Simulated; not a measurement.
`C#C[SiH](O)[AlH][CH3]` + `BO` → `B[O][AlH][CH3]` + `C#C[SiH2]O`  (cleavage of the Al–Si bond)

Program: an electronic-structure code. Geometries: PBE0-D4/def2-TZVP. ΔE: electronic, gas phase. CBS: MP2 limit from def2 TZ/QZ plus the TZ coupled-cluster correction, frozen cores. This one scheme is used for every species. DFT in def2-TZVPP. B3LYP here is the variant with VWN-RPA as its local correlation; programs differ in this. Each species was taken in one conformer, which may not be the lowest.

```json
{"level": "PBE-D4", "ΔE (kJ/mol)": "-127.6", "difference from CCSD(T)/CBS": "23.9"}
{"level": "r2SCAN-D4", "ΔE (kJ/mol)": "-151.2", "difference from CCSD(T)/CBS": "0.3"}
{"level": "PBE0-D4", "ΔE (kJ/mol)": "-133.8", "difference from CCSD(T)/CBS": "17.7"}
{"level": "B3LYP-D4", "ΔE (kJ/mol)": "-152.8", "difference from CCSD(T)/CBS": "-1.3"}
{"level": "ωB97X-V", "ΔE (kJ/mol)": "-148.9", "difference from CCSD(T)/CBS": "2.6"}
{"level": "ωB97M-V", "ΔE (kJ/mol)": "-155.5", "difference from CCSD(T)/CBS": "-4.0"}
{"level": "B2PLYP", "ΔE (kJ/mol)": "-159.7", "difference from CCSD(T)/CBS": "-8.2"}
{"level": "PBE", "ΔE (kJ/mol)": "-130.7", "difference from CCSD(T)/CBS": "20.8"}
{"level": "r2SCAN", "ΔE (kJ/mol)": "-152.3", "difference from CCSD(T)/CBS": "-0.8"}
{"level": "PBE0", "ΔE (kJ/mol)": "-136.9", "difference from CCSD(T)/CBS": "14.6"}
{"level": "B3LYP", "ΔE (kJ/mol)": "-157.5", "difference from CCSD(T)/CBS": "-6.0"}
{"level": "HF/def2-TZVPP", "ΔE (kJ/mol)": "-174.6", "difference from CCSD(T)/CBS": "-23.1"}
{"level": "MP2/def2-TZVPP", "ΔE (kJ/mol)": "-159.1", "difference from CCSD(T)/CBS": "-7.6"}
{"level": "SCS-MP2/def2-TZVPP", "ΔE (kJ/mol)": "-161.8", "difference from CCSD(T)/CBS": "-10.3"}
{"level": "CCSD/def2-TZVPP", "ΔE (kJ/mol)": "-154.5", "difference from CCSD(T)/CBS": "-3.0"}
{"level": "CCSD(T)/def2-TZVPP", "ΔE (kJ/mol)": "-150.8", "difference from CCSD(T)/CBS": "0.7"}
{"level": "HF/def2-QZVPP", "ΔE (kJ/mol)": "-176.8", "difference from CCSD(T)/CBS": "-25.3"}
{"level": "MP2/def2-QZVPP", "ΔE (kJ/mol)": "-160.2", "difference from CCSD(T)/CBS": "-8.7"}
{"level": "SCS-MP2/def2-QZVPP", "ΔE (kJ/mol)": "-162.8", "difference from CCSD(T)/CBS": "-11.3"}
{"level": "HF/CBS(def2)", "ΔE (kJ/mol)": "-177.1", "difference from CCSD(T)/CBS": "-25.6"}
{"level": "MP2/CBS(def2)", "ΔE (kJ/mol)": "-159.7", "difference from CCSD(T)/CBS": "-8.2"}
{"level": "CCSD/CBS(def2)", "ΔE (kJ/mol)": "-155.1", "difference from CCSD(T)/CBS": "-3.6"}
{"level": "CCSD(T)/CBS", "ΔE (kJ/mol)": "-151.5", "difference from CCSD(T)/CBS": "0"}
```

Largest T1 diagnostic among the species: 0.014.

From PBE to PBE0 (25 % exact exchange), in def2-TZVPP and without D4, ΔE moves by −6.2 kJ/mol. The D4 term adds +4.7 kJ/mol with B3LYP and +3.0 kJ/mol with PBE0; it sums over pairs of atoms, weighted by their polarisabilities, and B3LYP, whose exchange is more repulsive, gets the larger term.

CCSD(T)/CBS has its own doubt, a few kJ/mol and more with outer-core shells, so smaller differences from it don't rank the levels.

Wall-clock times of runs on species here (5 to 13 atoms): PBE-D4/def2-TZVPP single point (4 runs), 0.75 to 3.3 s each on 2 to 4 threads; B3LYP-D4/def2-TZVPP single point (4 runs), 0.85 to 7 s each on 2 to 4 threads; B97M-V/def2-TZVPP single point (3 runs), 2.5 to 12 s each on 2 threads; MP2/def2-QZVPP single point (3 runs), 16 to 34 s each on 2 to 4 threads; CCSD(T)/def2-QZVPP single point, 37 s on 2 threads; PBE0-D4/def2-TZVP vibrational analysis (3 runs), 13 s to 2.2 min each on 2 threads. They ran on Arm Neoverse V1 or Arm Neoverse V2 (where recorded). Some hosts were shared with other jobs. The program was a development build.
